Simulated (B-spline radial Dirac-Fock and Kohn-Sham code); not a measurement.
## Core and valence levels of Pa

System: the Pa atom in the configuration 1s2 2s2 2p6 3s2 3p6 3d10 4s2 4p6 4d10 4f14 5s2 5p6 5d10 6s2 6p6 6d3 7s2 (not the ground configuration); nuclear rms radius 5.6995 fm (A = 231).

The run's input, task.json:

```json
{"items": [{
  "Z": 91,
  "q": 0,
  "cfg": [[1, 0, 2], [2, 0, 2], [2, 1, 6], [3, 0, 2], [3, 1, 6], [3, 2, 10], [4, 0, 2], [4, 1, 6], [4, 2, 10], [4, 3, 14], [5, 0, 2], [5, 1, 6], [5, 2, 10], [6, 0, 2], [6, 1, 6], [6, 2, 3], [7, 0, 2]],
  "A": 231,
  "rrms": 5.6995,
  "do": ["binding"]
}]}
```

Run with: `python xray_run.py task.json out`

These are calculated numbers from a radial finite-basis atomic code; the model is ΔSCF Dirac-Fock with Breit, self-energy and vacuum polarisation, finite nucleus, configuration average. Electron correlation is not included. Energies are counted from the vacuum level.

All terms are in eV, carry their sign (relaxation lowers the binding energy) and add up to the binding energy; ⟨r⟩ is the mean radius of the orbital in the initial state.

| subshell | −ε (Koopmans) | relaxation | Gaunt | retardation | self-energy | vacuum polarisation | binding energy | ⟨r⟩ (bohr) |
| --- | --- | --- | --- | --- | --- | --- | --- | --- |
| K (1s) | 113420.5 | -104.22 | -511.18 | 49.28 | -326.47 | 80.27 | 112608.2 | 0.014 |
| L1 (2s) | 21289.3 | -62.55 | -61.60 | 4.74 | -52.91 | 12.51 | ? | 0.057 |
| L2 (2p1/2) | 20493.6 | -68.33 | -104.18 | 10.07 | -4.29 | 1.39 | 20328.3 | 0.047 |
| L3 (2p3/2) | 16864.1 | -62.43 | -66.40 | 15.71 | -4.78 | -0.38 | 16745.8 | 0.057 |
| M1 (3s) | 5444.5 | -35.41 | -11.98 | 0.90 | -12.41 | 2.91 | 5388.5 | 0.149 |
| M2 (3p1/2) | 5084.0 | -37.00 | -20.43 | 1.61 | -1.29 | 0.35 | 5027.2 | 0.141 |
| M3 (3p3/2) | 4241.4 | -33.76 | -12.52 | 3.14 | -1.23 | -0.12 | 4196.9 | 0.159 |
| M4 (3d3/2) | 3671.4 | -37.45 | -9.03 | 0.86 | 0.83 | -0.14 | 3626.5 | 0.137 |
| M5 (3d5/2) | 3500.8 | -36.37 | -6.28 | 0.95 | 0.40 | -0.13 | 3459.4 | 0.143 |
| N1 (4s) | 1429.4 | -16.54 | -2.62 | 0.19 | -3.26 | 0.77 | 1408.0 | 0.325 |
| N2 (4p1/2) | 1266.5 | -16.69 | -4.64 | 0.34 | -0.25 | 0.08 | 1245.3 | 0.324 |
| N3 (4p3/2) | 1045.3 | -15.01 | -2.51 | 0.73 | -0.24 | -0.05 | 1028.2 | 0.359 |
| N4 (4d3/2) | 784.1 | -15.26 | -1.35 | 0.10 | 0.27 | -0.05 | 767.8 | 0.357 |
| N5 (4d5/2) | 742.9 | -14.76 | -0.70 | 0.12 | 0.17 | -0.04 | 727.7 | 0.367 |
| N6 (4f5/2) | 398.7 | -15.50 | 0.23 | -0.11 | 0.24 | -0.04 | 383.6 | 0.359 |
| N7 (4f7/2) | 388.3 | -15.23 | 0.52 | -0.10 | 0.20 | -0.04 | 373.6 | 0.364 |
| O1 (5s) | 336.5 | -7.06 | -0.48 | 0.02 | -0.76 | 0.18 | 328.4 | 0.686 |
| O2 (5p1/2) | 271.2 | -6.85 | -0.88 | 0.05 | -0.01 | 0.01 | 263.5 | 0.714 |
| O3 (5p3/2) | 219.7 | -6.17 | -0.39 | 0.14 | -0.01 | -0.02 | 213.2 | 0.788 |
| O4 (5d3/2) | 120.1 | -5.60 | -0.07 | -0.01 | 0.09 | -0.02 | 114.5 | 0.885 |
| O5 (5d5/2) | 112.2 | -5.41 | 0.04 | 0.00 | 0.07 | -0.02 | 106.9 | 0.912 |
| P1 (6s) | 61.97 | -2.59 | -0.07 | 0.00 | -0.15 | 0.04 | 59.19 | 1.500 |
| P2 (6p1/2) | 40.37 | -2.35 | -0.13 | 0.00 | 0.01 | 0.00 | 37.91 | 1.657 |
| P3 (6p3/2) | 30.58 | -1.91 | -0.04 | 0.02 | 0.01 | -0.01 | 28.66 | 1.865 |
| P4,5 (6d) | 6.89 | -0.85 | 0.01 | 0.00 | 0.02 | 0.00 | 6.07 | 2.893 |
| Q1 (7s) | 6.15 | -0.29 | -0.01 | 0.00 | -0.02 | 0.00 | 5.83 | 4.075 |

Question: Which binding energy belongs in the row of L1 (2s)?

Answer: 21129.5 eV, the sum of the terms in that row (to rounding).

For the deepest level, K (1s), the Breit terms make up -0.410 % of the binding energy, QED -0.219 % and orbital relaxation -0.093 %.

Spin-orbit splittings: 2p 3582.4 eV, 3p 830.3 eV, 3d 167.1 eV, 4p 217.2 eV, 4d 40.04 eV, 4f 9.94 eV, 5p 50.31 eV, 5d 7.57 eV.
